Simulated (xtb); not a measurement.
xtb input (GFN-FF):

```bash
xtb mol.xyz --gfnff --opt tight --chrg 1 --uhf 1
```
mol.xyz:
```
2

Cs    -0.00000000    -0.00000000    -2.98396199
Cs     0.00000000     0.00000000     2.98396199
```

End of the output:

```
         :::::::::::::::::::::::::::::::::::::::::::::::::::::
         ::                     SUMMARY                     ::
         :::::::::::::::::::::::::::::::::::::::::::::::::::::
         :: total energy               1.301958079547 Eh    ::
         :: gradient norm              0.000239465583 Eh/a0 ::
         ::.................................................::
         :: bond energy                0.000000000000 Eh    ::
         :: angle energy               0.000000000000 Eh    ::
         :: torsion energy             0.000000000000 Eh    ::
         :: repulsion energy           0.000000068152 Eh    ::
         :: electrostat energy         1.304189032393 Eh    ::
         :: dispersion energy         -0.002231020998 Eh    ::
         :: HB energy                  0.000000000000 Eh    ::
         :: XB energy                  0.000000000000 Eh    ::
         :: bonded atm energy          0.000000000000 Eh    ::
         :: external energy            0.000000000000 Eh    ::
         :: add. restraining           0.000000000000 Eh    ::
         :: total charge               1.000000000000 e     ::
         :::::::::::::::::::::::::::::::::::::::::::::::::::::

           -------------------------------------------------
          |                Property Printout                |
           -------------------------------------------------

molecular dipole:
                 x           y           z       tot (Debye)
 q only:        0.000       0.000      -6.124      15.565
           -------------------------------------------------
          |                Geometry Summary                 |
           -------------------------------------------------

      molecular mass/u    :      265.8109039
   center of mass at/Å    :        0.0000000       0.0000000       0.0000000
  moments of inertia/u·Å² :        0.0000000E+00   0.2791362E+04   0.2791362E+04
rotational constants/cm⁻¹ :             Infinity   0.6039214E-02   0.6039214E-02

optimized geometry written to: xtbopt.xyz

           -------------------------------------------------
          | TOTAL ENERGY                1.301958079547 Eh   |
          | GRADIENT NORM               0.000239465583 Eh/α |
           -------------------------------------------------
########################################################################
[WARNING] Runtime exception occurred
-1- gfnff_setup: Could not read topology file.
########################################################################

------------------------------------------------------------------------
------------------------------------------------------------------------
 total:
 SCF:
 ANC optimizer:
```

GFN-FF assigns no Cs–Cs bond from this starting geometry (the bond energy is zero) and puts the whole charge on one atom. The energy, the 15.565 D dipole and the final distance of 6.48 Å therefore describe a non-bonded Cs⁺···Cs pair. Real Cs₂⁺ has a one-electron bond, shares its charge equally between the atoms and has no dipole about its centre of mass.
